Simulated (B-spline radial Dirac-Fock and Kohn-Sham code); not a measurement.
X-ray lines that fill the 3d5/2 vacancy in At⁵⁺

System: the At⁵⁺ ion, [Xe] 4f14 5d10 6s2.

Calculated with an atomic code on a B-spline grid, using one-electron (LDA, Dirac) transition rates at Dirac-Fock energies.

```
 line  multipole  energy (eV)  width (meV)  share (%)
  Mζ1         E1       2024.3         2.90       2.95
  Mα2         E1       2576.9         4.60       4.69
  Mα1         E1       2583.1         90.1       91.7
M5-O3         E1       2666.4        0.593      0.605
```

The listed lines hold 100.0 % of the radiative rate. The radiative width is 0.0982 eV in the length form and 0.0985 eV in the velocity form; the two differ because the transition energies are not eigenvalue differences of the potential that gave the orbitals.
